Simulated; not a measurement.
Results of a calculation; reference values are marked as such.
Og63+, 55 electrons, occupied as [Xe] 6s1 (not the ground configuration).

Code: a radial shooting solver on a logarithmic mesh with Libxc functionals. Model: Dirac Kohn-Sham, PBE, spin-unpolarised, spherical densities, point nucleus.

Energy parts (eV):
part                       energy
total                 -1412134.91
kinetic                2331042.32
electron-nucleus      -3999019.08
Hartree                 273037.98
exchange-correlation    -17196.12

Orbitals (lengths in bohr, moments of r in powers of bohr; <r^-3> diverges for s and p1/2; r(max) is where P^2 peaks):
[
 {"orbital": "1s1/2", "occ.": "2", "eigenvalue (eV)": "-228447.1", "r(max)": "0.004350", "<r^-3>": "-", "<r^4>": "4.170e-08"},
 {"orbital": "2s1/2", "occ.": "2", "eigenvalue (eV)": "-50669.71", "r(max)": "0.03058", "<r^-3>": "-", "<r^4>": "4.793e-06"},
 {"orbital": "2p1/2", "occ.": "2", "eigenvalue (eV)": "-49167.41", "r(max)": "0.01909", "<r^-3>": "-", "<r^4>": "2.454e-06"},
 {"orbital": "2p3/2", "occ.": "4", "eigenvalue (eV)": "-34221.04", "r(max)": "0.03248", "<r^-3>": "90960", "<r^4>": "9.238e-06"},
 {"orbital": "3s1/2", "occ.": "2", "eigenvalue (eV)": "-16357.74", "r(max)": "0.08933", "<r^-3>": "-", "<r^4>": "0.0001737"},
 {"orbital": "3p1/2", "occ.": "2", "eigenvalue (eV)": "-15727.12", "r(max)": "0.08106", "<r^-3>": "-", "<r^4>": "0.0001399"},
 {"orbital": "3p3/2", "occ.": "4", "eigenvalue (eV)": "-12020.26", "r(max)": "0.1064", "<r^-3>": "25970", "<r^4>": "0.0003524"},
 {"orbital": "3d3/2", "occ.": "4", "eigenvalue (eV)": "-11224.19", "r(max)": "0.08007", "<r^-3>": "4696", "<r^4>": "0.0002080"},
 {"orbital": "3d5/2", "occ.": "6", "eigenvalue (eV)": "-10644.88", "r(max)": "0.08593", "<r^-3>": "2977", "<r^4>": "0.0002577"},
 {"orbital": "4s1/2", "occ.": "2", "eigenvalue (eV)": "-7035.435", "r(max)": "0.1944", "<r^-3>": "-", "<r^4>": "0.002795"},
 {"orbital": "4p1/2", "occ.": "2", "eigenvalue (eV)": "-6750.565", "r(max)": "0.1890", "<r^-3>": "-", "<r^4>": "0.002637"},
 {"orbital": "4p3/2", "occ.": "4", "eigenvalue (eV)": "-5536.067", "r(max)": "0.2305", "<r^-3>": "9045", "<r^4>": "0.005391"},
 {"orbital": "4d3/2", "occ.": "4", "eigenvalue (eV)": "-5164.831", "r(max)": "0.2149", "<r^-3>": "1671", "<r^4>": "0.004645"},
 {"orbital": "4d5/2", "occ.": "6", "eigenvalue (eV)": "-4971.568", "r(max)": "0.2245", "<r^-3>": "1025", "<r^4>": "0.005412"},
 {"orbital": "5s1/2", "occ.": "2", "eigenvalue (eV)": "-3758.910", "r(max)": "0.3593", "<r^-3>": "-", "<r^4>": "0.02623"},
 {"orbital": "5p1/2", "occ.": "2", "eigenvalue (eV)": "-3621.389", "r(max)": "0.3581", "<r^-3>": "-", "<r^4>": "0.02649"},
 {"orbital": "5p3/2", "occ.": "4", "eigenvalue (eV)": "-3129.054", "r(max)": "0.4185", "<r^-3>": "3826", "<r^4>": "0.04655"},
 {"orbital": "6s1/2", "occ.": "1", "eigenvalue (eV)": "-2338.196", "r(max)": "0.5888", "<r^-3>": "-", "<r^4>": "0.1593"}
]

The highest occupied level is 6s1/2 at -2338.2 eV. Summed over all electrons, <r^2> = 2.888 bohr^2, which gives a Langevin (diamagnetic) susceptibility term of -2.29 x 10^-6 cm^3/mol. The density falls to 0.001 e/bohr^3 at r = 1.10 bohr.

Timing: the calculation behind this took 0.17 s of wall time on one thread of Arm Neoverse N1. The host was shared with other jobs, which can slow a run.
